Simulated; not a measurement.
`FB(F)Cl` + `OC(F)(F)F` → `FB(Cl)OC(F)(F)F` + H–F at 500 K and 1 bar (ligand exchange at a B–F bond).

Gas-phase electronic energies from the program, PBE0-D4/def2-TZVP geometries. CCSD(T)/CBS adds triple-zeta CCSD(T) − MP2 to the extrapolated MP2 energy (def2 sets, frozen cores). This one scheme is used for every species. Each species was taken in one conformer, which may not be the lowest.

```json
{"species": "`FB(F)Cl`", "CCSD(T)/CBS energy (Eh)": "-684.31926", "H − E (kJ/mol)": "53.3", "S (J/(mol·K))": "306.9"}
{"species": "`OC(F)(F)F`", "CCSD(T)/CBS energy (Eh)": "-413.21409", "H − E (kJ/mol)": "107.2", "S (J/(mol·K))": "331.6"}
{"species": "`FB(Cl)OC(F)(F)F`", "CCSD(T)/CBS energy (Eh)": "-997.12510", "H − E (kJ/mol)": "121.0", "S (J/(mol·K))": "432.8"}
{"species": "H–F", "CCSD(T)/CBS energy (Eh)": "-100.39570", "H − E (kJ/mol)": "39.4", "S (J/(mol·K))": "188.7"}
```

H − E and S are ideal-gas, rigid-rotor, harmonic terms from PBE0-D4/def2-TZVP, for one conformer and one mirror image of each species. 1 Eh = 2625.50 kJ/mol, R = 8.31446 J/(mol·K).

**Question.** By hand: ΔE, ΔH, ΔS and ΔG.

**Answer.** ΔE = (-997.12510) + (-100.39570) − (-684.31926) − (-413.21409) = 0.01255 Eh = 33.0 kJ/mol. Δ(H − E) = 121.0 + 39.4 − 53.3 − 107.2 = -0.1, so ΔH = 32.9 kJ/mol. ΔS = 432.8 + 188.7 − 306.9 − 331.6 = -17.0 J/(mol·K). ΔG = 32.9 − 500 × (-17.0)/1000 = 41.4 kJ/mol.

**Question.** By hand: the equilibrium constant, and the temperature at which ΔG would vanish if ΔH and ΔS stayed fixed.

**Answer.** log₁₀ K = −ΔG/(RT ln 10) = -4.3. ΔH and −TΔS have one sign here, so there is no such temperature.

ΔH outweighs TΔS. A doubt of 5 kJ/mol in ΔE shifts log₁₀ K by 0.5 here. Other conformers and mirror images would add mixing entropy, several J/(mol·K) or more a flexible species. Modes under 60 cm⁻¹, often nearly free rotors, make the harmonic entropy too high. These are equilibria of isolated gas molecules and say nothing of rates. Largest T1 diagnostic: 0.012 (customary marks: 0.02 for closed shells, 0.045 for open ones).

Wall times of runs on species here (2 to 8 atoms): PBE0-D4/def2-TZVP relaxation (4 runs), 0.76 to 16 s each on 2 threads, plus one NVIDIA H100 GPU for one of the runs; PBE0-D4/def2-TZVP vibrational analysis (4 runs), 1.2 s to 1.8 min each on 2 threads, plus one NVIDIA H100 GPU for one of the runs. The processor was AMD EPYC 7R13 (where recorded). Some hosts and some GPUs were shared, so the times are rough. The program was a development build.
